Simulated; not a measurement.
Coupled-cluster diagnostics for the cluster C₇H₅⁺.

Geometry of the singlet (r2SCAN-D4/def2-SVP):

```csv
atom,x (Å),y (Å),z (Å)
C1,1.459,-0.856,0.379
C2,-1.246,0.854,0.427
C3,-0.130,-0.351,-1.525
C4,0.879,-0.948,-0.805
C5,0.801,-0.142,1.531
C6,-0.387,0.425,1.412
C7,-0.976,0.626,-0.946
H8,-1.729,1.036,-1.629
H9,1.460,-0.036,2.402
H10,2.492,-1.158,0.595
H11,-0.393,-0.716,-2.527
H12,-2.231,1.265,0.685
```

Correlated methods freeze 7 core orbitals. The geometry of the singlet was relaxed on an unsound state (restricted singlet, unstable towards broken spin symmetry at other levels and untested here). Another isomer (singlet) lies 2.90 eV lower at PBE0-D4/def2-TZVP; other spin states weren't run for this one.

Task: Estimate the CCSD(T) correlation energy, the shares of MP2 and (T), T1 and the reference's ⟨S²⟩ for: charge 1, singlet, own geometry in def2-TZVP; and the rough time on 4 threads of Arm Neoverse V2 on a shared host.

Result: 
| state | basis | correlation (eV) | MP2 share (%) | (T) share (%) | T1 | ⟨S²⟩ (pure) | wall time | remarks |
| --- | --- | --- | --- | --- | --- | --- | --- | --- |
| charge 1, singlet, own geometry | def2-TZVP | -32.406 | 91.5 | 7.2 | 0.041 | 0.00 (0.00) | 7.4 min | large T1 (0.041), restricted SCF unstable |
Customary marks for T1 are 0.02 (closed shells), 0.045 (open shells) and about 0.05 (3d metals). T1 exceeds 0.02 in 1 of 1 rows and 0.045 in 0; the higher it lies, the less the single-reference result can be trusted.
